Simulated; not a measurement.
Reactions of CH6BGa (`C[BH][GaH2]`).

Calculated with an electronic-structure code (gas phase, PBE0-D4/def2-TZVP geometries, no zero-point term in ΔE). CBS: MP2 limit from def2 TZ/QZ plus the TZ coupled-cluster correction, frozen cores. This one scheme is used for every species. DFT in def2-TZVPP. Triplets are unrestricted, without spin–orbit coupling. For Ga, Se outer-core shells are correlated without core-valence functions, which leaves a few kJ/mol of doubt a bond. Scalar relativity is left out up to krypton. Each species was taken in one conformer, which may not be the lowest. Close contacts that the SMILES don't draw, and that count in the energies: Se···B 2.35 Å in `CBC[SeH]`; S···B 2.15 Å in `CBCS`.

| reaction | ωB97M-V (kcal/mol) | CCSD/CBS(def2) (kcal/mol) | CCSD(T)/CBS(def2) (kcal/mol) |
| --- | --- | --- | --- |
| `C[BH][GaH2]` + `O[SiH](F)O[SiH2]Cl` → `CO[SiH](F)O[SiH2]Cl` + `[BH2][GaH2]` | 25.5 | 25.2 | 25.6 |
| `C[BH][GaH2]` + `C[SeH]` → `CBC[SeH]` + `[GaH3]` | -11.7 | -9.5 | -10.8 |
| `C[BH][GaH2]` → `B[CH2][GaH2]` | -9.2 | -9.0 | -9.5 |
| `C[BH][GaH2]` + `OBCl` → `O[B](Cl)[GaH2]` + `BC` | 0.0 | 0.4 | 0.2 |
| `C[BH][GaH2]` + `[F][GaH][SeH]` → `[BH2][GaH2]` + `C[Se][GaH][F]` | 13.2 | 12.6 | 12.3 |
| `C[BH][GaH2]` + `NC([SiH3])N[SiH3]` → `[SiH3][BH][GaH2]` + `CNC(N)[SiH3]` | 29.7 | 28.7 | 28.4 |
| `C[BH][GaH2]` + `[NH2][Ga]([SH])[SH]` → `C[B](N)[GaH2]` + `[SH][GaH][SH]` | -25.7 | -22.8 | -23.4 |
| `C[BH][GaH2]` + `O=C(O)CS` → `CBCS` + `O=[C](O)[GaH2]` | -13.0 | -10.7 | -12.5 |
| `C[BH][GaH2]` + `[OH][GaH][CH]=S` → `[OH][GaH][GaH2]` + `CBC=S` | -20.6 | -18.2 | -19.1 |
| `C[BH][GaH2]` → `[BH2][GaH2]` + `[CH2]` (triplet) | 116.2 | 112.4 | 115.2 |

Largest T1 diagnostic: 0.019, for `CBC=S`.

Wall times of runs on species here (3 to 15 atoms): PBE0-D4/def2-TZVPP single point (26 runs), 0.5 to 8 s each on 2 to 4 threads, plus one NVIDIA H100 GPU for 2 of the runs; PBE0-D4/def2-TZVP vibrational analysis (23 runs), 1.9 s to 5.3 min each on 2 to 4 threads. They ran on various AMD EPYC, Arm Neoverse and Intel Xeon processors (where recorded). Some hosts and some GPUs were shared, and the program was a development build.
